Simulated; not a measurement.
Reactions of GaH$_{6}$NSi, SMILES `N[SiH2][GaH2]`.

Gas-phase electronic energies from the program, PBE0-D4/def2-TZVP geometries. CCSD(T)/CBS adds triple-zeta CCSD(T) − MP2 to the extrapolated MP2 energy (def2 sets, frozen cores). This one scheme is used for every species. Functionals use def2-TZVPP. Open shells (•) are unrestricted, without spin–orbit coupling. def2 core potentials past Kr. For Ga, Ge, In outer-core shells are correlated without core-valence functions, which leaves a few kJ/mol of doubt a bond. Scalar relativity is left out up to krypton. Each species was taken in one conformer, which may not be the lowest. Close contacts that the SMILES don't draw, and that count in the energies: Ga···O 2.19 Å in `OP[SiH2][GaH2]`.

```json
{"reaction": "`N[SiH2][GaH2]` + `O[PH][InH2]` → `OP[SiH2][GaH2]` + `[NH2][InH2]`", "MP2/CBS(def2) (kcal/mol)": "-0.8", "ωB97M-V (kcal/mol)": "0.5", "B2PLYP (kcal/mol)": "1.5"}
{"reaction": "`N[SiH2][GaH2]` + `O=C[SiH2]Cl` → `O=[CH][GaH2]` + `N[SiH2][SiH2]Cl`", "MP2/CBS(def2) (kcal/mol)": "4.0", "ωB97M-V (kcal/mol)": "4.4", "B2PLYP (kcal/mol)": "4.1"}
{"reaction": "`N[SiH2][GaH2]` + H–F → `F[SiH2][GaH2]` + NH₃", "MP2/CBS(def2) (kcal/mol)": "-18.4", "ωB97M-V (kcal/mol)": "-19.9", "B2PLYP (kcal/mol)": "-20.8"}
{"reaction": "`N[SiH2][GaH2]` + `C#C[SiH2]P` → `P[SiH2][GaH2]` + `C#C[SiH2]N`", "MP2/CBS(def2) (kcal/mol)": "-4.2", "ωB97M-V (kcal/mol)": "-4.0", "B2PLYP (kcal/mol)": "-4.1"}
{"reaction": "`N[SiH2][GaH2]` + `N=C=N` → `N=C=N[SiH2][GaH2]` + NH₃", "MP2/CBS(def2) (kcal/mol)": "-9.6", "ωB97M-V (kcal/mol)": "-7.4", "B2PLYP (kcal/mol)": "-8.4"}
{"reaction": "`N[SiH2][GaH2]` + `N[SiH](N)O` → `N[SiH2]N[SiH](N)O` + `[GaH3]`", "MP2/CBS(def2) (kcal/mol)": "-18.4", "ωB97M-V (kcal/mol)": "-18.4", "B2PLYP (kcal/mol)": "-17.0"}
{"reaction": "`N[SiH2][GaH2]` → `[NH2][GaH][SiH3]`", "MP2/CBS(def2) (kcal/mol)": "-6.9", "ωB97M-V (kcal/mol)": "-4.8", "B2PLYP (kcal/mol)": "-6.2"}
{"reaction": "`N[SiH2][GaH2]` + `COC(C)C` → `CO[SiH2]N` + `C[CH](C)[GaH2]`", "MP2/CBS(def2) (kcal/mol)": "-35.5", "ωB97M-V (kcal/mol)": "-30.8", "B2PLYP (kcal/mol)": "-31.4"}
{"reaction": "`N[SiH2][GaH2]` + `[SH][GeH3]` → `N[SiH2][S][GeH3]` + `[GaH3]`", "MP2/CBS(def2) (kcal/mol)": "-17.9", "ωB97M-V (kcal/mol)": "-16.0", "B2PLYP (kcal/mol)": "-14.8"}
{"reaction": "`N[SiH2][GaH2]` → `[GaH2]`• + `N[SiH2]`•", "MP2/CBS(def2) (kcal/mol)": "73.0", "ωB97M-V (kcal/mol)": "69.1", "B2PLYP (kcal/mol)": "65.6"}
```

(1) Give the CCSD(T)/CBS values in the same order. (Estimate.)

Largest T1 diagnostic: 0.017, for `N=C=N`.

Answers

(1) The calculation gave: -0.8, 4.0, -19.1, -4.2, -8.3, -17.0, -6.9, -32.2, -15.4, 72.3 kcal/mol.

Wall times of runs on species here (2 to 15 atoms): PBE0-D4/def2-TZVPP single point (26 runs), 0.15 to 11 s each on 2 to 4 threads, plus one NVIDIA H100 GPU for one of the runs; wB97M-V/def2-TZVPP single point (26 runs), 0.55 to 29 s each on 2 to 4 threads, plus one NVIDIA H100 GPU for one of the runs; CCSD(T)/def2-TZVPP single point (26 runs), 0.25 s to 14 min each on 2 to 4 threads, plus one NVIDIA H100 GPU for 4 of the runs; PBE0-D4/def2-TZVP vibrational analysis (23 runs), 1.2 s to 6.4 min each on 2 to 4 threads, plus one NVIDIA H100 GPU for 2 of the runs. They ran on various AMD EPYC, Arm Neoverse and Intel Xeon processors (where recorded). Some hosts and some GPUs were shared, so the times are rough. The program was a development build.
